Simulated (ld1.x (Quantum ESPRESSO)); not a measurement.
**Pseudopotential generation for neodymium: PAW, PBE, scalar-relativistic.**

ld1.x (Quantum ESPRESSO) 7.5 input, shortened:

```
&input
   title='Nd', zed=60., rel=1, dft='PBE', iswitch=3,
   config='[Xe] 4f4 5d0 6s2 6p0'
 /
 &inputp
   pseudotype=3, lpaw=.true., tm=.true., lloc=-1, rcloc=1.05,
   nlcc=.true., new_core_ps=.true., rcore=0.85,
   which_augfun='BESSEL', rmatch_augfun=0.95
 /
8
5S  1  0   2.00   0.00  2.35  2.70  0.0
6S  2  0   2.00   0.00  2.35  2.70  0.0
5P  2  1   6.00   0.00  2.25  2.75  0.0
6P  3  1   0.00   0.00  2.25  2.75  0.0
5D  3  2   0.00   0.00  2.50  3.40  0.0
5D  3  2   0.00   4.10  2.50  3.40  0.0
4F  4  3   4.00   0.00  0.90  1.05  0.0
4F  4  3   0.00   0.75  0.90  1.05  0.0
 &test
   configts(1)='4f4 5s2 5p6 5d0 6s2 6p0'
 /
```

All-electron outer shells of the reference configuration (PBE, scalar-relativistic, ld1.x):

```json
{"shell": "4p", "level (eV)": "-225.97", "outermost node (bohr)": "0.32", "outermost maximum (bohr)": "0.59"}
{"shell": "4d", "level (eV)": "-116.67", "outermost node (bohr)": "0.29", "outermost maximum (bohr)": "0.62"}
{"shell": "5s", "level (eV)": "-40.46", "outermost node (bohr)": "0.72", "outermost maximum (bohr)": "1.32"}
{"shell": "5p", "level (eV)": "-22.09", "outermost node (bohr)": "0.77", "outermost maximum (bohr)": "1.50"}
{"shell": "6s", "level (eV)": "-3.50", "outermost node (bohr)": "1.77", "outermost maximum (bohr)": "3.78"}
{"shell": "5d", "level (eV)": "-1.92", "outermost node (bohr)": "0.88", "outermost maximum (bohr)": "2.24"}
{"shell": "4f", "level (eV)": "-1.75", "outermost node (bohr)": "–", "outermost maximum (bohr)": "0.67"}
{"shell": "6p", "level (eV)": "-1.23", "outermost node (bohr)": "2.14", "outermost maximum (bohr)": "5.04"}
```

Problem. Is the overlap operator S = 1 + Σ q|β⟩⟨β| positive definite (Bessel basis up to 400 Ry)?

Solution. No: its lowest eigenvalue is -0.549, in the p channel, so the generalised eigenproblem breaks down once the basis is large enough.

Its largest configuration-test error is -19 meV (4f4 5s2 5p6 5d0 6s0 6p0). Test run stopped at test 3 of 7 (negative rho).

The ghost test of this file was not conclusive. Its overlap operator is not positive definite in a basis up to 400 Ry (lowest eigenvalue s -0.20, p -0.55), so the file is unfit for use: the generalised eigenproblem breaks down once the basis is large enough, and its test numbers describe a broken file.

Cost: the calculation behind this took 2.8 s of wall time on one thread (processor not recorded).
